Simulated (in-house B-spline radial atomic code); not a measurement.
## Ionising Lr36+ with different functionals

Computed with a B-spline radial code for spherical atoms: four-component Dirac-Coulomb Hamiltonian, Fermi nucleus of rms radius 5.94651 fm, spin-restricted, spherical fractional occupations for the functionals. The ionisation energy is the difference of two self-consistent energies, [Kr] 4d10 4f14 5s2 5p5 → [Kr] 4d10 4f14 5s2 5p4, without Breit or QED terms; ε is the level of the shell that loses the electron (mean over j). The electron is taken from both j subshells in proportion to 2j + 1, so the result is a j average, not the step between ground levels.

```
           method  rung  ΔSCF (eV)  -ε(5p) (eV)
LDA exchange-only   LDA          ?            ?
 relativistic LDA   LDA          ?            ?
         LDA PW92   LDA    1369.94      1349.00
             BLYP   GGA    1369.07      1348.16
```

Q: What does LDA exchange-only give?

A: ΔSCF 1367.36 eV, and -ε(5p) = 1346.42 eV.

Q: What does relativistic LDA give?

A: ΔSCF 1367.41 eV, and -ε(5p) = 1346.51 eV.

Q: How do they compare with the NIST value?

A: NIST lists 1320 eV ± 70 (tabulated theory, ground level to ground level). Errors run from +47.36 to +49.94 eV; all lie within about twice that uncertainty, so the table can't rank the methods.

Time and hardware: 4 timed runs behind this took 1.4 to 1.8 s of wall time each, on one thread (processor not recorded).
